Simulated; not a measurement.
Reactions of CH6GeSSi, SMILES `[SiH3][C](=S)[GeH3]`.

Computed with an electronic-structure code on PBE0-D4/def2-TZVP structures; ΔE is electronic, products minus reactants. CCSD(T)/CBS adds triple-zeta CCSD(T) − MP2 to the extrapolated MP2 energy (def2 sets, frozen cores). This one scheme is used for every species. DFT in def2-TZVPP. For Ge outer-core shells are correlated without core-valence functions, which leaves a few kJ/mol of doubt a bond. Scalar relativity is left out up to krypton. One conformer a species, not always the lowest.

```json
{"reaction": "`[SiH3][C](=S)[GeH3]` + `[GeH3][SiH2][GeH2][SiH2][GeH3]` → `[SiH3][GeH2][SiH2][GeH2][SiH2][GeH3]` + `S=[CH][GeH3]`", "MP2/CBS(def2) (kJ/mol)": "-23", "ωB97X-V (kJ/mol)": "-28", "B2PLYP (kJ/mol)": "-24", "CCSD(T)/CBS(def2) (kJ/mol)": "-27"}
{"reaction": "`[SiH3][C](=S)[GeH3]` + H₂ → `[SiH3]C=S` + GeH₄", "MP2/CBS(def2) (kJ/mol)": "-18", "ωB97X-V (kJ/mol)": "-38", "B2PLYP (kJ/mol)": "-39", "CCSD(T)/CBS(def2) (kJ/mol)": "-29"}
{"reaction": "`[SiH3][C](=S)[GeH3]` + `C[SiH2]O` → `C[SiH2][O][GeH3]` + `[SiH3]C=S`", "MP2/CBS(def2) (kJ/mol)": "-42", "ωB97X-V (kJ/mol)": "-54", "B2PLYP (kJ/mol)": "-54", "CCSD(T)/CBS(def2) (kJ/mol)": "-46"}
{"reaction": "`[SiH3][C](=S)[GeH3]` + `C#CC` → `CC#[C][GeH3]` + `[SiH3]C=S`", "MP2/CBS(def2) (kJ/mol)": "-27", "ωB97X-V (kJ/mol)": "-33", "B2PLYP (kJ/mol)": "-34", "CCSD(T)/CBS(def2) (kJ/mol)": "-28"}
{"reaction": "`[SiH3][C](=S)[GeH3]` + `O[SiH](O)F` → `O[SiH](F)[O][GeH3]` + `[SiH3]C=S`", "MP2/CBS(def2) (kJ/mol)": "-43", "ωB97X-V (kJ/mol)": "-56", "B2PLYP (kJ/mol)": "-55", "CCSD(T)/CBS(def2) (kJ/mol)": "-48"}
```

Largest T1 diagnostic: 0.015, for `[SiH3]C=S`.

Wall-clock times of runs on species here (2 to 20 atoms): PBE0-D4/def2-TZVPP single point (13 runs), 0.05 to 4 s each on 2 to 6 threads, plus one NVIDIA H100 GPU for 2 of the runs; PBE0-D4/def2-TZVP vibrational analysis (9 runs), 0.15 s to 2.5 min each on 2 to 4 threads. They ran on various Arm Neoverse and Intel Xeon processors (where recorded). Some hosts and some GPUs were shared with other jobs. The program was a development build.
